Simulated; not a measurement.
Relaxation of Si(Me)4 (intended: SMILES C[Si](C)(C)C; torsions set: C1-Si2-C3-H9 = 180 deg, C1-Si2-C4-H12 = -60 deg). Method: PBE0/def2-TZVP, restricted.

Input:
```yaml
crystal:
  periodic: [false, false, false]
  atoms:
    - { symbol: C, position_ang: [-0.3936, -1.2147, -1.4191] }
    - { symbol: Si, position_ang: [0.0002, -0.0025, 0.0021] }
    - { symbol: C, position_ang: [-0.0015, 1.7854, -0.6678] }
    - { symbol: C, position_ang: [-1.3247, -0.1623, 1.3649] }
    - { symbol: C, position_ang: [1.7204, -0.4096, 0.7224] }
    - { symbol: H, position_ang: [-1.3678, -1.0124, -1.8544] }
    - { symbol: H, position_ang: [-0.3982, -2.2439, -1.0724] }
    - { symbol: H, position_ang: [0.3413, -1.1429, -2.2155] }
    - { symbol: H, position_ang: [0.2198, 2.5022, 0.1177] }
    - { symbol: H, position_ang: [-0.9679, 2.049, -1.0874] }
    - { symbol: H, position_ang: [0.7408, 1.9176, -1.4493] }
    - { symbol: H, position_ang: [-2.3147, 0.0666, 0.9818] }
    - { symbol: H, position_ang: [-1.3584, -1.168, 1.774] }
    - { symbol: H, position_ang: [-1.129, 0.5176, 2.189] }
    - { symbol: H, position_ang: [1.7582, -1.4221, 1.1132] }
    - { symbol: H, position_ang: [2.4953, -0.3231, -0.0337] }
    - { symbol: H, position_ang: [1.9798, 0.2633, 1.5343] }
basis:
  gaussian: { orbitals: def2-TZVP }
hamiltonian:
  xc: pbe0
magnetization:
  spin_polarized: false
relax:
  f_tol: 0.004
  max_steps: 150
  escape_saddle: false
```

Output:

```
[...]
integrals: 0.17 GiB planned
1516 factors; their error is unknown
mean field: 1.52 GiB planned
mean field evaluation 1: about -12199.1630 eV, gradient 8.8e1 eV
mean field evaluation 2: about -12196.3044 eV, gradient 8.8e1 eV
mean field evaluation 4: about -12216.0007 eV, gradient 2.3e0 eV
mean field evaluation 8: about -12216.0091 eV, gradient 2.9e-2 eV
mean field evaluation 16: about -12216.0262 eV, gradient 5.9e-6 eV
mean field -12216.02616611 eV, -448.9306812848 hartree, gradient 5.9e-6 eV, S^2 0.000000; 0 other end points of the search recorded, 0 dependent functions left out
the calculation of the forces begins
reference -12216.02620189 eV, -448.9306825997 hartree; 25, 25 occupied and 208, 208 virtual orbitals, 1516 factors
relax step   1: F+E_penalty+E_count = -12216.02616611 eV  Δ(F+E_penalty+E_count) = +0.000e0 eV  max|allowed force component| = 6.447e-1 eV/Å  Δτ_max = 0.0000 Å  (27 SCF iters, accepted)
these checks for a lower state are left out or cut short: starts, cluster_reference, orbital_swaps, neighbouring_geometries, increment
integrals: 0.17 GiB planned
1516 factors; their error is unknown
mean field: 1.53 GiB planned
mean field -12216.06865943 eV, -448.9322428855 hartree, gradient 6.0e-6 eV, S^2 0.000000; 0 other end points of the search recorded, 0 dependent functions left out
the calculation of the forces begins
reference -12216.06869529 eV, -448.9322442033 hartree; 25, 25 occupied and 208, 208 virtual orbitals, 1516 factors
relax step   2: F+E_penalty+E_count = -12216.06865943 eV  Δ(F+E_penalty+E_count) = -4.249e-2 eV  max|allowed force component| = 2.889e-1 eV/Å  Δτ_max = 0.0307 Å  (30 SCF iters, accepted)
these checks for a lower state are left out or cut short: starts, cluster_reference, orbital_swaps, neighbouring_geometries, increment
integrals: 0.17 GiB planned
1516 factors; their error is unknown
mean field: 1.53 GiB planned
mean field -12216.07478799 eV, -448.9324681058 hartree, gradient 3.8e-6 eV, S^2 0.000000; 0 other end points of the search recorded, 0 dependent functions left out
the calculation of the forces begins
reference -12216.07482388 eV, -448.9324694248 hartree; 25, 25 occupied and 208, 208 virtual orbitals, 1516 factors
relax step   3: F+E_penalty+E_count = -12216.07478799 eV  Δ(F+E_penalty+E_count) = -6.129e-3 eV  max|allowed force component| = 3.011e-2 eV/Å  Δτ_max = 0.0124 Å  (30 SCF iters, accepted)
these checks for a lower state are left out or cut short: starts, cluster_reference, orbital_swaps, neighbouring_geometries, increment
integrals: 0.17 GiB planned
1516 factors; their error is unknown
mean field: 1.53 GiB planned
mean field evaluation 32: about -12216.0649 eV, gradient 4.2e-1 eV
mean field -12216.07489595 eV, -448.9324720732 hartree, gradient 3.8e-6 eV, S^2 0.000000; 0 other end points of the search recorded, 0 dependent functions left out
the calculation of the forces begins
reference -12216.07493183 eV, -448.9324733918 hartree; 25, 25 occupied and 208, 208 virtual orbitals, 1516 factors
relax step   4: F+E_penalty+E_count = -12216.07489595 eV  Δ(F+E_penalty+E_count) = -1.080e-4 eV  max|allowed force component| = 1.037e-3 eV/Å  Δτ_max = 0.0021 Å  (30 SCF iters, accepted)
integrals: 0.17 GiB planned
1516 factors; their error is unknown
mean field: 1.53 GiB planned
mean field -12216.07489595 eV, -448.9324720732 hartree, gradient 2.0e-5 eV, S^2 0.000000; 1 other end points of the search recorded, 0 dependent functions left out
the calculation of the forces begins
reference -12216.07493183 eV, -448.9324733918 hartree; 25, 25 occupied and 208, 208 virtual orbitals, 1516 factors
Total energy: -12216.07493183 eV, -448.9324733918 hartree
Atom 0 at    -0.389287    -1.193303    -1.396415 Å, force    -0.000089    -0.000421    -0.000166 eV/Å
Atom 1 at     0.000013    -0.000079     0.000062 Å, force    -0.000022     0.000514    -0.000522 eV/Å
Atom 2 at     0.000185     1.757582    -0.660285 Å, force    -0.000037     0.000611    -0.000092 eV/Å
Atom 3 at    -1.301110    -0.163218     1.343933 Å, force    -0.000117    -0.000148     0.000292 eV/Å
Atom 4 at     1.690224    -0.401064     0.712749 Å, force     0.000176    -0.000154     0.000195 eV/Å
Atom 5 at    -1.370169    -0.985225    -1.832776 Å, force     0.000365     0.000393     0.000589 eV/Å
Atom 6 at    -0.396025    -2.227915    -1.042339 Å, force    -0.000022     0.000507     0.000228 eV/Å
Atom 7 at     0.352346    -1.121047    -2.196796 Å, force    -0.000117     0.000353     0.000828 eV/Å
Atom 8 at     0.224296     2.477615     0.131656 Å, force    -0.000011    -0.000603    -0.000115 eV/Å
Atom 9 at    -0.973158     2.021355    -1.083218 Å, force     0.000331    -0.000584     0.000279 eV/Å
Atom 10 at     0.749446     1.884792    -1.446575 Å, force    -0.000115    -0.000563     0.000324 eV/Å
Atom 11 at    -2.298688     0.065002     0.958427 Å, force     0.000979    -0.000160    -0.000340 eV/Å
Atom 12 at    -1.326040    -1.178474     1.749460 Å, force     0.000435     0.000101    -0.000382 eV/Å
Atom 13 at    -1.101110     0.520876     2.173309 Å, force     0.000433    -0.000275    -0.000691 eV/Å
Atom 14 at     1.721796    -1.420825     1.106355 Å, force    -0.000486     0.000352    -0.000183 eV/Å
Atom 15 at     2.470976    -0.314434    -0.048029 Å, force    -0.001037     0.000110     0.000101 eV/Å
Atom 16 at     1.946305     0.278563     1.530283 Å, force    -0.000666    -0.000032    -0.000346 eV/Å
Dipole moment:     0.000004    -0.000052     0.000050 e Å
```

Vibrations at the relaxed geometry, end of the output:

```
Atom 10 at     0.749446     1.884792    -1.446575 Å, force    -0.000116    -0.000557     0.000323 eV/Å
Atom 11 at    -2.298688     0.065002     0.958427 Å, force     0.000980    -0.000159    -0.000341 eV/Å
Atom 12 at    -1.326040    -1.178475     1.749460 Å, force     0.000440     0.000104    -0.000388 eV/Å
Atom 13 at    -1.101110     0.520876     2.173309 Å, force     0.000426    -0.000276    -0.000686 eV/Å
Atom 14 at     1.721796    -1.420825     1.106355 Å, force    -0.000482     0.000351    -0.000183 eV/Å
Atom 15 at     2.470976    -0.314434    -0.048029 Å, force    -0.001035     0.000110     0.000101 eV/Å
Atom 16 at     1.946305     0.278563     1.530283 Å, force    -0.000672    -0.000033    -0.000349 eV/Å
Dipole moment:     0.000004    -0.000052     0.000050 e Å
Vibrations: 141.75 165.20 165.23 165.24 182.64 182.68 230.89 230.90 230.92 591.98 672.59 672.60 672.60 700.37 700.39 700.44 821.41 821.43 878.38 878.38 878.39 1272.32 1272.33 1272.33 1284.45 1443.35 1443.36 1443.37 1447.15 1447.18 1463.28 1463.29 1463.30 3042.02 3042.02 3042.02 3043.58 3123.28 3123.35 3123.88 3123.94 3123.95 3125.95 3125.96 3126.01 cm⁻¹, zero-point energy 4.002586 eV
```

Outcome: the intended bonds are there; minimum. Bonds are judged by distance (1.2 times the sum of covalent radii, 1.32 for bridging hydrogen, 1.5 where pieces are held stiffly; atoms across a flat four-ring of two O, N, S or halogen bridges, and doubly bridged s-block atoms, are not joined).
